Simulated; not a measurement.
`C[O][In]([CH3])[O]C` + H–F → `C[O][In]([CH3])[F]` + CH₃OH  (ligand exchange at the In–O bond)

Calculated with an electronic-structure code (gas phase, PBE0-D4/def2-TZVP geometries, no zero-point term in ΔE). CCSD(T)/CBS is the MP2 limit (def2-TZVPP, def2-QZVPP) plus CCSD(T) − MP2 in def2-TZVPP, frozen cores. This one scheme is used for every species. DFT in def2-TZVPP. Elements past krypton have def2 core potentials. For In outer-core shells are correlated without core-valence functions, which leaves a few kJ/mol of doubt a bond. One conformer a species, not always the lowest.

`C[O][In]([CH3])[O]C`:

Cartesian coordinates in Å:
```
C 0.737 2.130 -0.554
O -0.310 1.634 0.232
In -0.754 -0.276 0.552
C -2.401 -0.867 1.752
O 0.450 -1.587 -0.330
C 1.565 -1.295 -1.124
H 0.792 3.217 -0.421
H 0.587 1.938 -1.625
H 1.716 1.717 -0.279
H -2.057 -1.550 2.528
H -2.856 0.012 2.205
H -3.134 -1.381 1.130
H 1.341 -0.604 -1.948
H 2.392 -0.861 -0.546
H 1.932 -2.226 -1.571
```

H–F:

Z-matrix (Å, degrees):
```
F
H 1 0.920
```

`C[O][In]([CH3])[F]`:

Cartesian coordinates in Å:
```
C -2.006 -0.135 1.335
O -1.222 -0.574 0.251
In 0.536 0.200 -0.167
C 1.957 -0.201 -1.682
F 0.856 1.590 1.185
H -1.539 0.672 1.912
H -2.197 -0.972 2.017
H -2.974 0.227 0.969
H 2.209 -1.261 -1.674
H 2.848 0.397 -1.495
H 1.533 0.058 -2.652
```

CH₃OH:

```xyz
6

C    -0.001    0.297   -0.197
O     0.071   -1.086    0.066
H     0.101    0.423   -1.275
H     0.806    0.858    0.289
H    -0.962    0.730    0.107
H    -0.015   -1.221    1.011
```

CCSD(T)/CBS gives -42.2 kJ/mol.

Task: Another level gave -53.1 kJ/mol. Which?
A. CCSD(T)/def2-TZVPP
B. revPBE-D4/def2-TZVPP
C. BHLYP/def2-TZVPP
D. r2SCAN-D4/def2-TZVPP

Result: D. r2SCAN-D4 -53.1, BHLYP -58.7, revPBE-D4 -47.2, CCSD(T)/def2-TZVPP -41.2 kJ/mol.

Largest T1 diagnostic among the species: 0.016.

Leaving LDA and LC-ωPBE aside and taking each functional with its dispersion term where it has one, the values, not all of them listed here, spread over 8.5 kJ/mol, from B97M-V to revPBE-D4. LDA lies +9.1 kJ/mol from PBE without D4. The D4 term adds +9.1 kJ/mol with B3LYP and +5.4 kJ/mol with PBE0; it sums over pairs of atoms, weighted by their polarisabilities, and B3LYP, whose exchange is more repulsive, gets the larger term.

B3LYP here is the variant with VWN-RPA as its local correlation; programs differ in this.

CCSD(T)/CBS has its own doubt, a few kJ/mol and more with outer-core shells, so smaller differences from it don't rank the levels.

Wall-clock times of runs on species here (2 to 15 atoms): revPBE-D4/def2-TZVPP single point (4 runs), 0.15 to 4.2 s each on 2 to 4 threads, plus one NVIDIA H100 GPU for one of the runs; r2SCAN-D4/def2-TZVPP single point (4 runs), 0.5 to 6.5 s each on 2 to 4 threads, plus one NVIDIA H100 GPU for one of the runs; CCSD(T)/def2-TZVPP single point (4 runs), 0.25 s to 5.6 min each on 2 to 4 threads, plus one NVIDIA H100 GPU for one of the runs; PBE0-D4/def2-TZVP vibrational analysis (4 runs), 1.2 s to 5.5 min each on 2 to 4 threads, plus one NVIDIA H100 GPU for one of the runs. They ran on AMD EPYC 7R13 or Arm Neoverse V2 (where recorded). Some hosts and some GPUs were shared, so the times are rough. The program was a development build.
